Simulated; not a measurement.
`[F][GeH]1[CH2][B]1[SiH3]` + H₂ → `[F][GeH]1[BH][CH2]1` + SiH₄ at 298.15 K and 1 bar (hydrogenolysis of a B–Si bond).

Calculated with an electronic-structure code (gas phase, PBE0-D4/def2-TZVP geometries, no zero-point term in ΔE). CCSD(T)/CBS is the MP2 limit (def2-TZVPP, def2-QZVPP) plus CCSD(T) − MP2 in def2-TZVPP, frozen cores. This one scheme is used for every species. For Ge outer-core shells are correlated without core-valence functions, which leaves a few kJ/mol of doubt a bond. Scalar relativity is left out up to krypton.

```csv
species,CCSD(T)/CBS energy (Eh),H − E (kJ/mol),S (J/(mol·K))
`[F][GeH]1[CH2][B]1[SiH3]`,-2531.41323,192.7,381.2
H₂,-1.17544,35.1,130.4
`[F][GeH]1[BH][CH2]1`,-2241.13155,142.5,318.3
SiH₄,-291.46306,92.1,204.8
```

H − E and S are ideal-gas, rigid-rotor, harmonic terms from PBE0-D4/def2-TZVP, for one conformer and one mirror image of each species. For small species the MP2-based limit differs from directly extrapolated CCSD(T) by up to some mEh (0.8 for H₂); such offsets cancel only in part. 1 Eh = 2625.50 kJ/mol, R = 8.31446 J/(mol·K).

Q: By hand: ΔE, ΔH, ΔS and ΔG.

A: ΔE = (-2241.13155) + (-291.46306) − (-2531.41323) − (-1.17544) = -0.00594 Eh = -15.6 kJ/mol. Δ(H − E) = 142.5 + 92.1 − 192.7 − 35.1 = 6.8, so ΔH = -8.8 kJ/mol. ΔS = 318.3 + 204.8 − 381.2 − 130.4 = 11.5 J/(mol·K). ΔG = -8.8 − 298.15 × (11.5)/1000 = -12.2 kJ/mol.

Q: By hand: the equilibrium constant, and the temperature at which ΔG would vanish if ΔH and ΔS stayed fixed.

A: log₁₀ K = −ΔG/(RT ln 10) = 2.1. ΔH and −TΔS have one sign here, so there is no such temperature.

TΔS isn't small against ΔH here. A doubt of 5 kJ/mol in ΔE shifts log₁₀ K by 0.9 here. Other conformers and mirror images would add mixing entropy, several J/(mol·K) or more a flexible species. These are equilibria of isolated gas molecules and say nothing of rates. Largest T1 diagnostic: 0.014 (customary marks: 0.02 for closed shells, 0.045 for open ones).

ΔS is within the doubt of such terms, so its sign, and with it that verdict, could turn.

Wall times of runs on species here (2 to 11 atoms): PBE0-D4/def2-TZVPP single point (4 runs), 0.05 to 4.4 s each on 2 to 4 threads; CCSD(T)/def2-QZVPP single point (2 runs), 0.15 to 12 s each on 2 threads; PBE0-D4/def2-TZVP relaxation (4 runs), 0.15 to 46 s each on 2 to 4 threads; MP2/def2-QZVPP single point (2 runs), 18 to 36 s each on 2 to 4 threads; CCSD(T)/def2-TZVPP single point (4 runs), 0.1 s to 5.4 min each on 2 to 4 threads; PBE0-D4/def2-TZVP vibrational analysis (4 runs), 0.15 s to 3.6 min each on 2 to 4 threads. They ran on Arm Neoverse V1 or Arm Neoverse V2 (where recorded). Some hosts were shared with other jobs. The program was a development build.
